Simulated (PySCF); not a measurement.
**A computed series [M(Cp)2]+**

Computed with PySCF 2.14.0, PBE, def2-SVP on the ligands, density fitting, scalar-relativistic core potentials, no spin-orbit coupling, vacuum. Each member is relaxed from one template within its symmetry. Distances are means of the shortest metal–ligand contacts, charges and spins Mulliken's; removal energies are rigid, with the ligand's formal charge and no counterpoise, so too large; for an anion taken off a cation in vacuum most of it is the attraction of opposite charges, and multiply charged cations can part far more cheaply with an electron moved from ligand to metal. lcecp potentials hold a fixed number of 4f electrons in the core, out of states, spins and gaps. Ligands: Cp cyclopentadienyl.

```
metal      basis on the metal  point group  M–Cp (Å)  charge on M (e)  removal of one Cp (eV)  unstable modes (below −25 cm⁻¹)
   Ce  lcecp-1-SVP with ECP47           C1     2.710             0.91                   13.37                        not given
   Er  lcecp-1-SVP with ECP57           C1     2.565             0.78                   14.20                        not given
```

Problem. What does the calculation give for Dy, lcecp-1-SVP with ECP55?

Solution. point group: Cs, M–Cp (Å): 2.590, charge on M (e): 0.81, removal of one Cp (eV): 14.03, unstable modes (below −25 cm⁻¹): not given.
```xyz
21

Dy   -0.4158    0.5723    0.0003
C     0.1321    1.0279    2.5214
C    -1.0231    0.1886    2.5198
C    -0.6440   -1.0845    1.9876
C     0.7481   -1.0329    1.6684
C     1.2267    0.2746    1.9903
H     0.1832    2.0555    2.9107
H    -2.0169    0.4570    2.9076
H    -1.2929   -1.9673    1.8970
H     1.3534   -1.8654    1.2866
H     2.2670    0.6191    1.9021
C     0.0436   -1.2750   -1.7533
C    -1.0461   -0.5220   -2.2873
C    -0.5674    0.7860   -2.6105
C     0.8240    0.8367   -2.2846
C     1.2024   -0.4331   -1.7517
H     0.0130   -2.3312   -1.4532
H    -2.0654   -0.8975   -2.4608
H    -1.1503    1.5892   -3.0847
H     1.4964    1.6903   -2.4557
H     2.2158   -0.7308   -1.4501
```

From Ce to Er the M–Cp distance shrinks by 0.15 Å, the lanthanide contraction, and the energy to remove one Cp rises by 0.84 eV.

Moved off a saddle point of the template and relaxed again: Ce, Dy, Er. One start shape was tried for each, so a minimum needn't be the lowest isomer.

Timing: 9 timed runs behind this (inputs of 21 atoms) needed 3.2 s to 7.5 min of wall time each (median 26 s), on 4 threads of various Arm Neoverse and Intel Xeon processors. The hosts were shared with other jobs.
